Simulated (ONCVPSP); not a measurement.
## Np: one change to an ONCV potential, before and after

ONCVPSP 4.0.1 input, shortened (lines: element, Z, core and valence counts, functional; n l f; lmax; l rc ep ncon nbas qcut; lloc lpopt rc5 dvloc0; l nproj debl; icmod fcfact rcfact), PW91, scalar-relativistic:

```
  Np 93.00   13    5  -109134      upf
    1    0    2.00
    2    0    2.00
    2    1    6.00
    3    0    2.00
    3    1    6.00
    3    2   10.00
    4    0    2.00
    4    1    6.00
    4    2   10.00
    4    3   14.00
    5    0    2.00
    5    1    6.00
    5    2   10.00
    5    3    4.00
    6    0    2.00
    6    1    6.00
    6    2    1.00
    7    0    2.00
    3
    0    2.70    0.00    4    7    4.20
    1    2.90    0.00    4    7    4.00
    2    2.90    0.00    4    8    3.00
    3    1.85    0.00    3    8    8.50
    4    5    1.80    2.00
    0    2    1.30
    1    2    3.40
    2    2    1.20
    3    3    1.50
    0    0.00    0.00
```

All-electron outer shells of the reference configuration (PW91, scalar-relativistic, ld1.x):

```tsv
shell	level (eV)	outermost node (bohr)	outermost maximum (bohr)
5d	-104.69	0.42	0.78
6s	-50.01	0.76	1.32
6p	-24.03	0.87	1.58
7s	-4.35	1.71	3.42
5f	-4.31	0.43	1.02
6d	-2.31	1.05	2.35
```

Change: s: ncon 5, nbas 8.

Cutoffs: the cutoffs (Ha) at which the residual kinetic energy of the hardest occupied pseudo-wave falls to 1 and 0.1 mHa per electron; they do not see the model core or the augmentation charge, which bear on the density cutoff. Errors are all-electron minus pseudo energies relative to the spin-unpolarised reference configuration.

Problem. What does the change do?

Solution. The potential gets neither clearly harder nor softer (30 Ha and 33 Ha → 30 Ha and 33 Ha); the f channel sets the loose cutoff, while the largest relative change is in s, which becomes harder; of the 3 tests that both files solve, the error grows in 0 and shrinks in 1 by more than 15 % and 0.3 meV (median size 9.1 → 7.2 meV); neither file shows a bound ghost.

| quantity | base | changed |
| --- | --- | --- |
| cutoff, loose | 30 Ha | 30 Ha |
| cutoff, tight | 33 Ha | 33 Ha |
| loose cutoff by channel | s 6.0 Ha, p 5.1 Ha, d 4.8 Ha, f 30 Ha | s 7.1 Ha, p 5.1 Ha, d 4.8 Ha, f 30 Ha |
| bound ghosts | none | none |
| GHOST(+) flags under 300 eV | none | s at 80.4 eV |
| tests with a reliable result | 3 of 4 | 3 of 4 |
| error for 5f4 6s2 6p6 6d1 7s1, meV [ΔE 6.87 eV] | -4.4 | -4.3 |
| error for 5f4 6s2 6p6 6d1 7s0, meV [ΔE 19.15 eV] | -12 | -11 |
| error for 5f5 6s2 6p6 6d0 7s2, meV [ΔE -0.97 eV] | +9.1 | +7.2 |
| s: phases at 2.74 bohr within 0.05 rad from the reference energy up to (Ha; the scan ends near 5) | 2.0 | 2.3 |
| p: phases at 2.95 bohr within 0.05 rad from the reference energy up to (Ha; the scan ends near 5) | 0.4 | 0.4 |
| d: phases at 2.95 bohr within 0.05 rad from the reference energy up to (Ha; the scan ends near 5) | 4.6 | 4.6 |
| f: phases at 1.88 bohr within 0.05 rad from the reference energy up to (Ha; the scan ends near 5) | to the end of the scan | to the end of the scan |

The phases are scanned on a grid, which can step over a narrow ghost, so a range of agreement may be shorter than given.

Timing: of two timed runs behind this, the shorter took 8.4 s of wall time and the longer 8.5 s, on one thread (processor not recorded).
